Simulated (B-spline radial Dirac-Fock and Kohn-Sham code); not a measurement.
## Ds⁵⁺: scattering cross sections and density moments

System: the Ds⁵⁺ ion, configuration [Rn] 5f14 6d5 (predicted ground configuration).

Method: relativistic Hartree-Fock (Dirac-Fock) wave functions, averaged over the configuration. Computed with a radial atomic solver.

```
Sum of ⟨r⟩                          : 48.71 bohr
Sum of ⟨r²⟩                         : 44.82 bohr²
Sum of ⟨1/r⟩                        : 1121.1 per bohr
Langevin diamagnetic susceptibility : -35.5 × 10⁻⁶ cm³/mol
Lamb shielding (α²/3)Σ⟨1/r⟩         : 19900 ppm
```

Coherent scattering is the Thomson cross section weighted by f₀², without anomalous dispersion; incoherent scattering is Klein-Nishina weighted by S. The Lamb formula is the non-relativistic shielding expression. Electron correlation is left out.

| hν (keV) | coherent (b) | incoherent (b) | incoherent per electron (b) |
| --- | --- | --- | --- |
| 1 | 7189 | 0.6773 | 0.00645 |
| 17.4793 | 1887 | 24.28 | 0.231 |
| 20 | 1628 | 26.40 | 0.251 |
| 30 | 986.4 | 32.36 | 0.308 |
| 100 | 162.3 | 41.28 | 0.393 |
| 200 | 50.33 | 38.28 | 0.365 |
| 500 | 9.694 | 29.21 | 0.278 |
| 1000 | 2.647 | 21.81 | 0.208 |

Incoherent scattering overtakes coherent scattering between 200 and 500 keV.
